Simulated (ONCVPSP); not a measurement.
What one change does to a pseudopotential (actinium (Ac), ONCV)

ONCVPSP 4.0.1 input, shortened (lines: element, Z, core and valence counts, functional; n l f; lmax; l rc ep ncon nbas qcut; lloc lpopt rc5 dvloc0; l nproj debl; icmod fcfact rcfact), PBE, scalar-relativistic:

```
  Ac 89.00   15    2        4      upf
    1    0    2.00
    2    0    2.00
    2    1    6.00
    3    0    2.00
    3    1    6.00
    3    2   10.00
    4    0    2.00
    4    1    6.00
    4    2   10.00
    4    3   14.00
    5    0    2.00
    5    1    6.00
    5    2   10.00
    6    0    2.00
    6    1    6.00
    6    2    1.00
    7    0    2.00
    3
    0    3.95    0.00    4    9    1.50
    1    4.35    0.09    4    7    2.30
    2    3.35    0.00    4    8    3.20
    3    3.45    0.40    4    7    3.40
    2    5    3.35    0.00
    0    2    0.90
    1    1    0.50
    2    0    1.20
    3    2    3.70
    3    1.50    1.75
```

In the p channel the program set the typed energies aside and used 0.050 Ha. In the f channel the program set the typed energies aside and used 0.001, 3.701 Ha.

Change: core correction Teter function, fcfact 4, rcfact 1.75.

Cutoffs: the cutoffs (Ha) at which the residual kinetic energy of the hardest occupied pseudo-wave falls to 1 and 0.1 mHa per electron; they do not see the model core or the augmentation charge, which bear on the density cutoff. Errors are all-electron minus pseudo energies relative to the spin-unpolarised reference configuration.

Task: Predict the effect on cutoff, ghosts and configuration errors.

Result: The potential gets neither clearly harder nor softer (3.7 Ha and 13 Ha → 3.7 Ha and 13 Ha); of the 4 tests that both files solve, the error grows in 4 and shrinks in 0 by more than 15 % and 0.3 meV (median size 40.4 → 71.5 meV); neither file shows a bound ghost. A model core, the more so a compact one, raises the density cutoff, which this test does not measure.

```csv
quantity,base,changed
"cutoff, loose",3.7 Ha,3.7 Ha
"cutoff, tight",13 Ha,13 Ha
bound ghosts,none,none
GHOST(+) flags under 300 eV,"p at 3.9 eV, s at 16.2 eV","p at 3.9 eV, s at 16.2 eV"
"error for 6d1 7s1, meV [ΔE 6.26 eV]",-66,-117
"error for 6d1 7s0, meV [ΔE 17.51 eV]",-283,-550
"error for 6d1 7s1.5, meV [ΔE 2.54 eV]",-15,-26
"error for 6d1.5 7s1.5, meV [ΔE 0.86 eV]",-2.2,-6.3
s: phases at 4.01 bohr within 0.05 rad from the reference energy up to (Ha; the scan ends near 5),n/a,n/a
p: phases at 4.41 bohr within 0.05 rad from the reference energy up to (Ha; the scan ends near 5),0.1,0.1
d: phases at 3.41 bohr within 0.05 rad from the reference energy up to (Ha; the scan ends near 5),0.8,0.8
f: phases at 3.49 bohr within 0.05 rad from the reference energy up to (Ha; the scan ends near 5),0.1,0.1
"rms error of d²Exc/dni dnj with the model core, mHa",3.97,4.33
```

Base: The cutoffs count occupied waves only; projector 2 of the f channel, the hardest unoccupied one, needs 22 Ha at the loose tolerance. Changed file: The cutoffs count occupied waves only; projector 2 of the f channel, the hardest unoccupied one, needs 22 Ha at the loose tolerance.

Cost: of two timed runs behind this, the shorter took 6.2 s of wall time and the longer 6.8 s, on one thread (processor not recorded).
